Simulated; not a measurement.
The nuclear charge of the polonium ion Po2+ is varied continuously with 82 electrons held in [Hg] 6p2. All-electron calculation, Dirac Kohn-Sham, LDA (Slater exchange, Perdew-Wang correlation), spin-unpolarised, spherical densities, finite nucleus; open shells fill j = l - 1/2 first; Fermi nuclear charge, rms radius 5.5628 fm. Program: a radial shooting solver on a logarithmic mesh with Libxc functionals. By the Hellmann-Feynman theorem dE/dZ = E(electron-nucleus)/Z, the electronic potential at the nucleus (averaged over a nucleus of fixed radius).

Z     E (hartree)  E(electron-nucleus)/Z (hartree)   HOMO  e(HOMO) (eV)  <r> HOMO (bohr)
83.5  -21893.8109                         -664.676  6p1/2       -17.852            2.432
84    -22227.7758                         -671.190  6p1/2       -23.254            2.307
84.5  -22565.0065                         -677.739  6p1/2       -29.023            2.201
85    -22905.5208                         -684.325  6p1/2       -35.138            2.109

The central difference of E at Z = 84 is -671.196 hartree, to compare with the third column; the second derivative is -13.1 hartree.

Time and hardware: 4 timed runs behind this needed 0.21 to 0.23 s of wall time each, on one thread (processor not recorded).
